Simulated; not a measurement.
Candidate structures and what became of them. C2H2F2Si, drawn as FC1=C[Si@@H]1F. Multiplicity 1 throughout.

Atoms are numbered as in this geometry, which each start damages in one way:

```xyz
7

F      1.5655     1.5952     0.2809
C      0.7424     0.5308     0.1019
C      0.6038    -0.8700    -0.2576
Si    -0.8773    -0.0712     0.1302
F     -1.7264     0.5512    -1.1869
H      1.0856    -1.7898    -0.5700
H     -1.3936     0.0539     1.5014
```
Charge 0, spin multiplicity 1.

Level of theory: PBE/def2-TZVP, restricted as run.

|  | start | first stationary point | final structure | point group | ΔE (kcal/mol) |
|---|---|---|---|---|---|
| A | bond C3-H6 stretched by 0.9 A | minimum | same bonds | C1 | 49.4 |
| B | every atom displaced at random, sigma 0.45 A | minimum | C#C[SiH](F)F | Cs | 0.0 |
| C | H7 moved onto C3 | minimum | lost C–Si, Si–H; formed C–H (bonds: 1 C–C, 1 C–F, 2 C–H, 1 C–Si, 1 F–Si) | Cs | 50.2 |

ΔE is the electronic energy of the final structure above the lowest one found. Bonds are judged by distance (1.2 times the sum of covalent radii, 1.32 for bridging hydrogen, 1.5 where pieces are held stiffly; atoms across a flat four-ring of two O, N, S or halogen bridges, and doubly bridged s-block atoms, are not joined). A few starts can't show that the lowest structure is among them.
